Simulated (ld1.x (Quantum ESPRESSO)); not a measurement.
**PBE RRKJ dataset for Xe, scalar-relativistic all-electron reference.**

ld1.x (Quantum ESPRESSO) 7.5 input, shortened:

```
&input
   title='Xe', zed=54., rel=1, dft='PBE', iswitch=3,
   config='[Kr] 4d10 5s2 5p5 5d-2'
 /
 &inputp
   pseudotype=2, tm=.false., lloc=-1, rcloc=1.10,
   nlcc=.true., new_core_ps=.true., rcore=1.35
 /
3
5S  1  0   2.00   0.00  1.65  1.65  0.0
5P  2  1   5.00   0.00  1.75  1.75  0.0
5D  3  2  -2.00   0.45  1.35  1.35  0.0
 &test
   configts(1)='5s2 5p5'
 /
```

All-electron outer shells of the reference configuration (PBE, scalar-relativistic, ld1.x):

```json
{"shell": "5s", "level (eV)": "-29.08", "outermost node (bohr)": "0.85", "outermost maximum (bohr)": "1.61"}
{"shell": "5p", "level (eV)": "-17.01", "outermost node (bohr)": "0.92", "outermost maximum (bohr)": "1.87"}
```

**Question.** Does the generator finish with these settings?

**Answer.** No. ld1.x (Quantum ESPRESSO) 7.5 stopped with "compute_chi: n is too large": the Bessel-function wave could not be built (negative determinant in compute_phi), and the routine for χ then failed on it.

Time and hardware: the run behind this lasted 0.11 s of wall time on one thread (processor not recorded).
